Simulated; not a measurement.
Results of a calculation; reference values are marked as such.
Fractional charge and spin in the 6p shell of mendelevium: the spin-up occupation runs from 2 to 3 and the spin-down occupation from 2 to 3; the fullest corner is Md, [Hg] 5f(up 6.5, down 6.5) 7s2 6p(up 3, down 3). Level of theory: scalar-relativistic Kohn-Sham, r2SCAN, spin-polarised, spherical densities, finite nucleus; meta-GGA in the generalised Kohn-Sham scheme; Fermi nuclear charge, rms radius of each element as measured or else 0.836 A^(1/3) + 0.57 fm (a radial shooting solver on a logarithmic mesh with Libxc functionals). Energy (eV) above the fullest corner. The planes named below are the two flat planes that join the four corners, with an edge along up + down = one added electron.

down \ up,2,2.5,3
2,73.953,51.103,31.050
2.5,51.103,31.356,14.275
3,31.050,14.275,0.000

Corners above the fullest one (they belong to Md+ and the next ion): (up 3, down 2) 31.050 eV, (up 2, down 3) 31.050 eV, (up 2, down 2) 73.953 eV. With half an added electron in each spin the energy lies 0.306 eV from the planes, and with half an added electron in spin up alone -1.398 eV. The planes are only a guide here: the flat-plane condition holds for ground states with one frontier orbital, while this shell lies below other occupied shells, so the corners above the fullest one are inner-hole states and not the ground states of those ions.

Time and hardware: 6 timed runs behind this needed 0.43 to 0.45 s of wall time each (median 0.44 s), on one thread (processor not recorded).
